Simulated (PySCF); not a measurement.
Predicted microwave data (PBE0/pcSseg-1 in PySCF (dipole) on a GFN2-xTB geometry, gas phase) for one isomer of C7H9FOSi:

```
Rotational constants : A = 1832, B = 866.5, C = 628.9 MHz
Dipole components    : |μa| = 0.49 D, |μb| = 0.93 D, |μc| = 0.99 D
Inertial defect      : -55.52 u·Å²
κ                    : -0.61
```

Question: Which candidate fits, each taken in the one conformer that was computed?
A. `[CH2:1]=[C:2]1[C@@H:3]([C:4]#[C:5][CH3:6])[C@H:7]1[O:8][SiH2:9][F:10]` with C3–C7–O8–Si9 26°, C7–O8–Si9–F10 162°
B. `[CH3:1][O:2][Si@H:3]([F:4])[c:5]1[cH:6][cH:7][cH:8][cH:9][cH:10]1` with C1–O2–Si3–F4 -54°, O2–Si3–C5–C6 -13°
C. `[CH2:1]=[CH:2][CH2:3][C:4]1=[C:5]([F:6])[C:7](=[O:8])[SiH2:9][CH2:10]1` with C1–C2–C3–C4 117°, C2–C3–C4–C5 110°
D. `[F:1][CH2:2][c:3]1[cH:4][cH:5][cH:6][c:7]([O:8][SiH3:9])[cH:10]1` with F1–C2–C3–C4 -177°, C6–C7–O8–Si9 180°
E. `[CH:1]#[C:2][C:3]1=[CH:4][O:5][CH2:6][CH2:7][C@H:8]([F:9])[SiH2:10]1` with C3–C4–O5–C6 4°, C4–O5–C6–C7 -69°, O5–C6–C7–C8 106°, C6–C7–C8–F9 74°

Answer: E. It is C#CC1=COCC[C@H](F)[SiH2]1, an asymmetric top, point group C1. The candidates at the same level (rigid rotor, commonest isotopes):

```csv
SMILES,A (MHz),B (MHz),C (MHz),μa (D),μb (D),μc (D),Δ (u·Å²),point group,rotor
FCc1cccc(O[SiH3])c1,1560,788.1,528.6,0.68,0.66,0.06,-9.04,near Cs,asymmetric top
C=C1[C@@H](C#CC)[C@H]1O[SiH2]F,1171,941.3,608.6,3.13,0.29,0.46,-138.14,C1,asymmetric top
C#CC1=COCC[C@H](F)[SiH2]1,1832,866.5,628.9,0.49,0.93,0.99,-55.52,C1,asymmetric top
CO[Si@H](F)c1ccccc1,2561,674.7,555.6,0.10,1.13,0.72,-36.68,C1,asymmetric top
C=CCC1=C(F)C(=O)[SiH2]C1,1850,767.0,577.0,3.46,3.14,0.76,-56.18,C1,asymmetric top
```

`CO[Si@H](F)c1ccccc1` has A 40 % too high; `FCc1cccc(O[SiH3])c1` has C 16 % too low; `C=C1[C@@H](C#CC)[C@H]1O[SiH2]F` has A 36 % too low; `C=CCC1=C(F)C(=O)[SiH2]C1` has B 11 % too low. No structure here is proved a minimum.

Time and hardware: 5 timed runs behind this (PBE0/pcSseg-1 NMR shielding; inputs of 19 atoms) took 43 to 98 s of wall time each (median 83 s), on one thread of various Arm Neoverse and Intel Xeon processors. The hosts were shared, so the times are rough.
